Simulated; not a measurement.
Results of a calculation; reference values are marked as such.
Species: At LXVIII. Configuration: [Ar] (the NIST ground configuration).

Level of theory: non-relativistic Kohn-Sham, TPSS, spin-polarised, spherical densities, point nucleus; meta-GGA in the generalised Kohn-Sham scheme; relativity is left out, which matters for an element this heavy (a radial shooting solver on a logarithmic mesh with Libxc functionals).

Energy parts (hartree):
total: -16189.8869
kinetic: 16189.0019
electron-nucleus: -33793.7612
Hartree: 1602.9924
exchange-correlation: -188.1199

Orbitals (lengths in bohr, moments of r in powers of bohr; <r^-3> diverges for s and p1/2; r(90%) holds 90 % of the orbital's charge):
orbital,occ.,eigenvalue (hartree),r(90%),<r>,<r^-3>
1s,2,-3328.410,0.0316,0.01780,-
2s,2,-723.2089,0.113,0.07397,-
2p,6,-706.1654,0.100,0.06244,22320
3s,2,-293.5206,0.252,0.1746,-
3p,6,-286.6864,0.243,0.1646,5815
3d,0,-276.0351,0.214,0.1412,1067
4s,0,-157.4580,0.451,0.3218,-

The highest occupied level is 3p at -7801.1 eV. For comparison, the ionisation energy in NIST's Atomic Spectra Database is 8030 eV (theoretical). In exact Kohn-Sham theory the highest level is minus the ionisation energy, but local and semilocal functionals leave it too shallow, through self-interaction and a potential that decays too fast; potentials with the right tail come closer. Summed over all electrons, <r^2> = 0.2982 bohr^2, which gives a Langevin (diamagnetic) susceptibility term of -0.236 x 10^-6 cm^3/mol. The electron density at the nucleus is 4.417e+05 e/bohr^3. Virial ratio -V/T = 2.00005. The density falls to 0.001 e/bohr^3 at r = 0.52 bohr.

Timing: the run behind this took 0.1 s of wall time on one thread (processor not recorded).
